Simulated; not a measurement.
Reaction (cleavage of the Al–Si bond): `CC1=C[SiH]1[AlH2]` + HCl → `[AlH2][Cl]` + `CC1=C[SiH2]1`

Program: an electronic-structure code. Geometries: PBE0-D4/def2-TZVP. ΔE: electronic, gas phase. CCSD(T)/CBS is the MP2 limit (def2-TZVPP, def2-QZVPP) plus CCSD(T) − MP2 in def2-TZVPP, frozen cores. This one scheme is used for every species. Functionals use def2-TZVPP. B3LYP here is the variant with VWN-RPA as its local correlation; programs differ in this.

**Question.** Is it downhill or uphill in electronic energy at CCSD(T)/CBS, and by how much? (Estimate.)

**Answer.** Computed: Downhill: ΔE = -159.0 kJ/mol.

**Question.** What do these levels give: B3LYP-D4, ωB97M-V, BLYP, PBE0, HF/def2-TZVPP, CCSD/def2-TZVPP? (Estimate.)

**Answer.** The program gave: B3LYP-D4 -157.4, ωB97M-V -166.4, BLYP -155.3, PBE0 -150.0, HF/def2-TZVPP -186.2, CCSD/def2-TZVPP -159.9 kJ/mol.

**Question.** What do rigid-rotor, harmonic-oscillator terms from PBE0-D4/def2-TZVP frequencies (298.15 K, 1 bar) make of the CCSD(T)/CBS value? (Best estimate.)

**Answer.** The calculation gave: ΔZPE = +5.9 kJ/mol, ΔH = -157.6 kJ/mol, ΔS = -1 J/(mol·K), ΔG = -157.4 kJ/mol.

Largest T1 diagnostic among the species: 0.014.

The D4 term adds +4.2 kJ/mol with B3LYP and +2.7 kJ/mol with PBE0; it sums over pairs of atoms, weighted by their polarisabilities, and B3LYP, whose exchange is more repulsive, gets the larger term. Leaving LDA and LC-ωPBE aside and taking each functional with its dispersion term where it has one, the values, not all of them listed here, spread over 30.0 kJ/mol, from BHLYP-D4 to revPBE-D4. From r2SCAN to r2SCAN0 (25 % exact exchange), in def2-TZVPP and without D4, ΔE moves by −4.5 kJ/mol.

Wall times of runs on species here (2 to 12 atoms): revPBE-D4/def2-TZVPP single point (4 runs), 0.2 to 2.3 s each; LC-wPBE/def2-TZVPP single point (3 runs), 0.55 to 2.8 s each; wB97M-V/def2-TZVPP single point (4 runs), 0.8 to 13 s each; PBE0-D4/def2-TZVP vibrational analysis (4 runs), 1.5 s to 2.2 min each. They ran on 2 to 4 threads of various Arm Neoverse and Intel Xeon processors (where recorded). Some hosts were shared, so the times are rough. The program was a development build.
